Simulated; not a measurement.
WCp(CF3)(CO)3 (C₉H₅F₃O₃W). The state is a triplet with charge 0. Geometry PBE-D4/def2-SVP.

Cartesian coordinates in Å:
```
W 0.1641 0.4318 -0.4232
C 1.2522 0.1945 1.6955
C 1.7451 -0.8473 0.8407
C 0.6575 -1.7467 0.5779
C -0.4770 -1.3055 1.3236
C -0.1348 -0.0717 1.9536
H 1.8323 1.0394 2.0845
H 2.7690 -0.9407 0.4604
H 0.7024 -2.6497 -0.0435
H -1.4681 -1.7687 1.3171
H -0.8039 0.5373 2.5741
C -1.9755 -0.2785 -0.8271
F -2.4527 0.3958 -1.9278
F -2.8881 -0.0342 0.1709
F -2.1140 -1.6119 -1.1303
C 0.3810 -0.1938 -2.3411
O 0.5741 -0.5862 -3.4187
C 1.7973 1.5977 -0.8863
O 2.5348 2.3588 -1.3883
C -0.7925 2.2198 -0.3565
O -1.3031 3.2598 -0.2553
```

In the def2 sets W takes a core potential; there is no spin–orbit coupling. At PBE0-D4/def2-SVP a singlet of charge 0 lies 2.33 eV below the triplet, each at its own geometry.

**Question.** Estimate the α-spin orbital energies around the gap (eV) with PBE-D4/def2-SVP, r2SCAN-D4/def2-SVP, PBE0-D4/def2-SVP.

**Answer.** 
```csv
orbital,PBE-D4/def2-SVP,r2SCAN-D4/def2-SVP,PBE0-D4/def2-SVP
HOMO−5,-7.75,-8.13,-9.09
HOMO−4,-7.58,-7.87,-8.71
HOMO−3,-6.85,-7.30,-8.41
HOMO−2,-6.28,-6.72,-7.55
HOMO−1,-6.16,-6.52,-7.34
HOMO,-3.78,-4.06,-4.70
LUMO,-2.99,-3.03,-2.30
LUMO+1,-1.98,-2.01,-1.26
LUMO+2,-1.68,-1.65,-0.87
LUMO+3,-1.28,-1.21,-0.38
LUMO+4,-1.07,-1.05,-0.31
LUMO+5,-0.80,-0.73,0.06
β HOMO,-5.90,-6.19,-6.98
β LUMO,-5.41,-5.40,-4.59
```

Wall time of the runs with 21 atoms in the input: PBE-D4/def2-SVP single point, 15 s; PBE0-D4/def2-SVP single point, 16 s; r2SCAN-D4/def2-SVP single point, 32 s. They ran on 4 threads of Arm Neoverse V1. Launch command: `dft run in.yaml --threads 4 --pin off --events-out ev --progress --plain --max-ram 6963MiB`. This isn't a like-for-like benchmark. The hosts were shared, and the program was a development build.
